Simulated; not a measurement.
Br14+, configuration [Ar] 3d3 (the NIST ground configuration).

All-electron calculation, non-relativistic Kohn-Sham, TPSS, spin-polarised, spherical densities, point nucleus; open shells are filled with parallel spins first; meta-GGA in the generalised Kohn-Sham scheme. Program: a radial shooting solver on a logarithmic mesh with Libxc functionals.

Energy parts (eV):
total: -67518.100
kinetic: 67492.539
electron-nucleus: -151999.158
Hartree: 19083.805
exchange-correlation: -2095.285

Orbitals (lengths in bohr, moments of r in powers of bohr; r(max) is where P^2 peaks):
| orbital | occ. | eigenvalue (eV) | <1/r> | <r> | <r^4> | r(max) |
|---|---|---|---|---|---|---|
| 1s up | 1 | -13552.31 | 34.51 | 0.04367 | 0.00001657 | 0.02885 |
| 1s down | 1 | -13552.30 | 34.51 | 0.04367 | 0.00001657 | 0.02885 |
| 2s up | 1 | -2134.331 | 7.673 | 0.1929 | 0.003278 | 0.1627 |
| 2s down | 1 | -2129.603 | 7.687 | 0.1927 | 0.003257 | 0.1626 |
| 2p up | 3 | -1967.020 | 7.637 | 0.1667 | 0.002274 | 0.1290 |
| 2p down | 3 | -1963.354 | 7.649 | 0.1664 | 0.002255 | 0.1289 |
| 3s up | 1 | -618.2859 | 2.780 | 0.5156 | 0.1373 | 0.4708 |
| 3s down | 1 | -611.2753 | 2.763 | 0.5177 | 0.1397 | 0.4716 |
| 3p up | 3 | -559.6584 | 2.703 | 0.5080 | 0.1386 | 0.4571 |
| 3p down | 3 | -552.3368 | 2.685 | 0.5107 | 0.1418 | 0.4581 |
| 3d up | 3 | -461.0833 | 2.554 | 0.4719 | 0.1211 | 0.3847 |
| 3d down | 0 | -452.6725 | 2.539 | 0.4756 | 0.1258 | 0.3866 |
| 4s up | 0 | -274.1913 | 1.299 | 1.081 | 2.368 | 1.053 |
| 4s down | 0 | -271.9428 | 1.290 | 1.087 | 2.416 | 1.057 |
| 4p up | 0 | -252.8146 | 1.253 | 1.106 | 2.660 | 1.076 |
| 4p down | 0 | -250.5794 | 1.245 | 1.112 | 2.721 | 1.081 |

The highest occupied level is 3d up at -461.08 eV. For comparison, the ionisation energy in NIST's Atomic Spectra Database is 481 eV (theoretical). In exact Kohn-Sham theory the highest level is minus the ionisation energy, but local and semilocal functionals leave it too shallow, through self-interaction and a potential that decays too fast; potentials with the right tail come closer. The electron density at the nucleus is 2.966e+04 e/bohr^3.

Time and hardware: the calculation behind this took 0.11 s (wall time) on one thread (processor not recorded).
